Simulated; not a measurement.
Reaction (substitution at a C–Si bond): `C=C[SiH2][SiH2]S` + `NCF` → `C=CNCF` + `[SiH3][SiH2]S`

Program: an electronic-structure code. Geometries: PBE0-D4/def2-TZVP. ΔE: electronic, gas phase. CBS: MP2 limit from def2 TZ/QZ plus the TZ coupled-cluster correction, frozen cores. Functionals use def2-TZVPP. B3LYP here is the variant with VWN-RPA as its local correlation; programs differ in this. Each species was taken in one conformer, which may not be the lowest.

(1) Is it downhill or uphill in electronic energy at CCSD(T)/CBS, and by how much? (Best estimate.)

(2) What do these levels give: PBE0-D4, PBE, B3LYP, CCSD(T)/def2-TZVPP, HF/def2-QZVPP, CCSD/CBS(def2)? (Best estimate.)

Largest T1 diagnostic among the species: 0.012.

## Answers

(1) The calculation gave: Uphill: ΔE = +43.8 kJ/mol.

(2) Computed: PBE0-D4 36.0, PBE 31.4, B3LYP 31.6, CCSD(T)/def2-TZVPP 41.4, HF/def2-QZVPP 33.8, CCSD/CBS(def2) 42.7 kJ/mol.

In def2-TZVPP, CCSD(T) changes the Hartree–Fock value by +7.4 kJ/mol (the triples alone add +1.1 kJ/mol) and MP2 changes it by +9.9 kJ/mol. The D4 term adds +5.1 kJ/mol with B3LYP and +3.3 kJ/mol with PBE0; it sums over pairs of atoms, weighted by their polarisabilities, and B3LYP, whose exchange is more repulsive, gets the larger term.

Wall-clock times of runs on species here (7 to 13 atoms): PBE0-D4/def2-TZVPP single point (4 runs), 1.1 to 5.5 s each; CCSD(T)/def2-TZVPP single point (4 runs), 13 s to 5 min each. They ran on 2 to 4 threads of Arm Neoverse V1 or Arm Neoverse V2. The hosts were shared, and the program was a development build.
